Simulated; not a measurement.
Cl$_{2}$CrO$_{2}$, charge +1, doublet (typed; the unrestricted solution is spin-contaminated), at a GFN2-xTB geometry (such geometries of metal compounds can be far from the true shape) (the multiplicity is a formal guess), with bond 2-1 at 1.25 times its length.

Here is a job for the program.
Input:
```yaml
crystal:
  periodic: [false, false, false]
  atoms:
    - {symbol: Cr, position_ang: [0.35013682, -0.06111891, 0.11288913]}
    - {symbol: O, position_ang: [1.70065248, -0.72456023, -1.11767091]}
    - {symbol: O, position_ang: [0.77826299, 0.20630785, 1.58371164]}
    - {symbol: Cl, position_ang: [-0.36525016, 1.69461310, -0.64793416]}
    - {symbol: Cl, position_ang: [-1.16850175, -1.42688565, 0.15343057]}
basis:
  gaussian:
    orbitals: STO-3G
hamiltonian:
  xc: pbe0
total_charge: 1
magnetization: {spin_polarized: true, initial_magnetization: 1}
scf: {lower_state_search: standard}
```

**Question.** What does this run give for the total energy, number of basis functions, <S^2>?

**Answer.** 
The total energy is -2091.509184 Ha and the number of basis functions is 46. The <S^2> comes out as 1.259.

**Question.** Roughly what does it cost on one core?

**Answer.** about 23 core-seconds (a rough figure).
